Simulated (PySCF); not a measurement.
## Nuclear repulsion and electron count by hand

System: formic acid (CH₂O₂), singlet, geometry from GFN2-xTB. Level: WB97M-V/def2-SVP in PySCF. Sums are taken with unrounded values, so a last digit can differ.

Coordinates (Å):

```
atom         x         y         z
----  --------  --------  --------
O1    -1.01614  -0.43506   0.00008
C2    -0.00173   0.41294  -0.00731
O3     1.15287   0.11408   0.00662
H4    -0.69905  -1.35444   0.01870
H5    -0.38448   1.44467  -0.02841
```

### Question
Work out the nuclear repulsion energy and the numbers of alpha and beta electrons.

### Answer
In atomic units each pair adds Z_i Z_j / r_ij, with r in bohr (1 bohr = 0.529177 Å).
| pair | r (Å) | r (bohr) | Z_i Z_j | term (Eh) |
|---|---|---|---|---|
| O1-C2 | 1.3222 | 2.4986 | 48 | 19.2109 |
| O1-O3 | 2.2375 | 4.2282 | 64 | 15.1366 |
| O1-H4 | 0.9727 | 1.8381 | 8 | 4.3522 |
| O1-H5 | 1.9832 | 3.7478 | 8 | 2.1346 |
| C2-O3 | 1.1927 | 2.2539 | 48 | 21.2961 |
| C2-H4 | 1.9001 | 3.5908 | 6 | 1.6710 |
| C2-H5 | 1.1006 | 2.0799 | 6 | 2.8847 |
| O3-H4 | 2.3635 | 4.4664 | 8 | 1.7911 |
| O3-H5 | 2.0335 | 3.8428 | 8 | 2.0818 |
| H4-H5 | 2.8171 | 5.3236 | 1 | 0.1878 |
The sum is 70.7469 Eh; PySCF gives 70.7469 Eh. The atomic numbers add up to 24, so at charge +0 there are 24 electrons; multiplicity 1 means 0 unpaired, so 12 alpha and 12 beta.
